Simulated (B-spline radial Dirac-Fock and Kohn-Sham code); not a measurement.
## Auger decay of the N1 hole in Bh⁺

System: Bh⁺, 1s2 2s2 2p6 3s2 3p6 3d10 4s2 4p6 4d10 4f14 5s2 5p6 5d10 5f14 6s2 6p6 6d4 7s2 (predicted ground configuration).

Input file task.json (cfg lists n, l and occupation; rrms is the nuclear radius in fm):

```json
{"items": [{
  "Z": 107,
  "q": 1,
  "cfg": [[1, 0, 2], [2, 0, 2], [2, 1, 6], [3, 0, 2], [3, 1, 6], [3, 2, 10], [4, 0, 2], [4, 1, 6], [4, 2, 10], [4, 3, 14], [5, 0, 2], [5, 1, 6], [5, 2, 10], [5, 3, 14], [6, 0, 2], [6, 1, 6], [6, 2, 4], [7, 0, 2]],
  "A": 270,
  "rrms": 5.9733,
  "do": ["binding", "quiet", "decay"],
  "holes": ["K", "L1", "L2", "L3", "M1", "M2", "M3", "M4", "M5", "N1", "N2", "N3", "N4", "N5", "N6", "N7"]
}]}
```

Launch: `python xray_run.py task.json out`

The computed values come from a radial B-spline solver: one-electron (LDA, Dirac) transition rates at Dirac-Fock energies. Kinetic energies are configuration averages from the vacuum level; the two-hole energies are estimated from single-hole states.

```
transition  kinetic energy (eV)  width (meV)  share (%)
   N1-N3O1                115.1          704        4.9
   N1-N2O6                155.1         1580       10.9
   N1-N2O7                159.3         1700       11.8
   N1-N3O2                215.6          921        6.4
   N1-N3O3                371.2          546        3.8
   N1-N3O4                519.2          407        2.8
   N1-N3O5                542.4          503        3.5
   N1-N5O1                565.7          484        3.4
   N1-N6O1               1034.4          427        3.0
   N1-N7O1               1061.2          546        3.8
```

Coster-Kronig rates are the weakest part of this model and often come out 1.5 to 2.5 times too large. The listed channels hold 54 % of the non-radiative rate. Summed by principal shells, of 14.4 eV in all: NNO 74.3 %, NNP 11.6 %, NNN 8.0 %, NOO 4.5 %, NOP 0.9 %, NNQ 0.6 %.
